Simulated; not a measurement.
`F[CH2][AlH][SiH3]` + `BNC` → `BN(C)[SiH3]` + `F[CH2][AlH2]` at 400 K and 1 bar (cleavage of the Si–Al bond).

Gas-phase electronic energies from the program, PBE0-D4/def2-TZVP geometries. CCSD(T)/CBS is the MP2 limit (def2-TZVPP, def2-QZVPP) plus CCSD(T) − MP2 in def2-TZVPP, frozen cores. Each species was taken in one conformer, which may not be the lowest.

| species | CCSD(T)/CBS energy (Eh) | H − E (kJ/mol) | S (J/(mol·K)) |
| --- | --- | --- | --- |
| `F[CH2][AlH][SiH3]` | -672.50700 | 191.7 | 402.4 |
| `BNC` | -121.18426 | 222.8 | 289.6 |
| `BN(C)[SiH3]` | -411.47782 | 271.1 | 354.8 |
| `F[CH2][AlH2]` | -382.22364 | 133.0 | 315.9 |

H − E and S are ideal-gas, rigid-rotor, harmonic terms from PBE0-D4/def2-TZVP, for one conformer and one mirror image of each species. 1 Eh = 2625.50 kJ/mol, R = 8.31446 J/(mol·K).

Q: By hand: ΔE, ΔH, ΔS and ΔG.

A: ΔE = (-411.47782) + (-382.22364) − (-672.50700) − (-121.18426) = -0.01020 Eh = -26.8 kJ/mol. Δ(H − E) = 271.1 + 133.0 − 191.7 − 222.8 = -10.4, so ΔH = -37.2 kJ/mol. ΔS = 354.8 + 315.9 − 402.4 − 289.6 = -21.3 J/(mol·K). ΔG = -37.2 − 400 × (-21.3)/1000 = -28.7 kJ/mol.

Q: By hand: the equilibrium constant, and the temperature at which ΔG would vanish if ΔH and ΔS stayed fixed.

A: log₁₀ K = −ΔG/(RT ln 10) = 3.7. ΔG = 0 at ΔH/ΔS = 1746 K.

ΔH outweighs TΔS. A doubt of 5 kJ/mol in ΔE shifts log₁₀ K by 0.7 here. Other conformers and mirror images would add mixing entropy, several J/(mol·K) or more a flexible species. Modes under 60 cm⁻¹, often nearly free rotors, make the harmonic entropy too high. These are equilibria of isolated gas molecules and say nothing of rates. Largest T1 diagnostic: 0.012 (customary marks: 0.02 for closed shells, 0.045 for open ones).

Wall times of runs on species here (7 to 12 atoms): PBE0-D4/def2-TZVPP single point (4 runs), 0.85 to 4.9 s each; MP2/def2-QZVPP single point (4 runs), 4.6 to 41 s each; PBE0-D4/def2-TZVP relaxation (4 runs), 4.7 to 52 s each; CCSD(T)/def2-TZVPP single point (4 runs), 10 s to 11 min each; PBE0-D4/def2-TZVP vibrational analysis (4 runs), 28 s to 3.8 min each. They ran on 2 to 4 threads of Arm Neoverse V1 or Arm Neoverse V2 (where recorded). Some hosts were shared, and the program was a development build.
